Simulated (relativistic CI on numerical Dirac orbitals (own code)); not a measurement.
## Energy levels of No IV

Calculated at this level of theory: Dirac-Coulomb-Breit CI, KLI orbitals optimised for each configuration, QED by a radiative potential, valence Slater integrals scaled by 0.85 (own radial code, finite nucleus).

Configurations in the expansion (outside the closed core [Rn]): 5f¹³.

The lowest level is 5f¹³ ²F°7/2, with 100 % of that term; Hund's rules for 5f¹³ give ²F° with J = 7/2, in agreement.

```csv
No.,Configuration,Term,J,E (eV),%,Landé g,Lifetime (s)
1,5f¹³,²F°,7/2,0.0000,100,1.142,
2,5f¹³,²F°,5/2,2.2589,100,0.856,1.08e-02
```

Energies count from the lowest computed level; ° marks odd parity; lifetimes are radiative, by E1, M1, E2, M2 decay to levels of this space only.

The mean weight of the leading LS term, summed over parents, in these 2 levels is 100 %, and that of the leading jj configuration (from the same eigenvectors) 100 %.

One configuration and one scale for all Slater integrals: terms of lower spin can come out thousands of cm⁻¹ low, and their order can be wrong.

The calculation behind this needed 0.37 s on one thread (processor not recorded).
